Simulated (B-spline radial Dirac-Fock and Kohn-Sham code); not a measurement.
## No³¹⁺: scattering cross sections and density moments

System: the No³¹⁺ ion, 1s2 2s2 2p6 3s2 3p6 3d10 4s2 4p6 4d10 4f14 5s2 5p6 5d3.

These are calculated numbers from a B-spline atomic structure program; the model is Dirac-Fock densities.

* Sum of ⟨r⟩: 18.31 bohr
* Sum of ⟨r²⟩: 7.573 bohr²
* Sum of ⟨1/r⟩: 923.39 per bohr
* Langevin diamagnetic susceptibility: -6.00 × 10⁻⁶ cm³/mol
* Lamb shielding (α²/3)Σ⟨1/r⟩: 16390 ppm

Coherent scattering is the Thomson cross section weighted by f₀², without anomalous dispersion; incoherent scattering is Klein-Nishina weighted by S. The Lamb formula is the non-relativistic shielding expression. Electron correlation is left out.

```tsv
hν (keV)	coherent (b)	incoherent (b)	incoherent per electron (b)
8.0478	2531	4.439	0.0625
10	2245	5.963	0.0840
17.4793	1412	11.14	0.157
20	1224	12.55	0.177
30	748.1	16.92	0.238
200	38.67	25.15	0.354
500	7.364	19.58	0.276
1000	1.981	14.70	0.207
```

Incoherent scattering overtakes coherent scattering between 200 and 500 keV.
